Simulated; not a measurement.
B5. Charge 0, multiplicity 2. Geometry relaxed at PBE-D4/def2-SVP.

Cartesian coordinates in Å:
```
B 0.503 0.523 -1.487
B -1.308 -0.239 0.985
B 0.265 -0.447 1.066
B -0.631 0.229 -0.391
B 1.171 -0.067 -0.172
```

The structure comes from a short search, and lower isomers may exist.

(1) Estimate the harmonic wavenumbers at UKS PBE-D4/def2-SVP (unscaled). Is this a minimum?

Answers

(1) 257, 337, 484, 605, 727, 945, 1029, 1184, 1314 cm⁻¹. Yes, no mode is imaginary beyond noise. Zero-point energy 41.2 kJ/mol. Hardware: 4 threads of Arm Neoverse N1 on a shared host. Wall time 20 s.
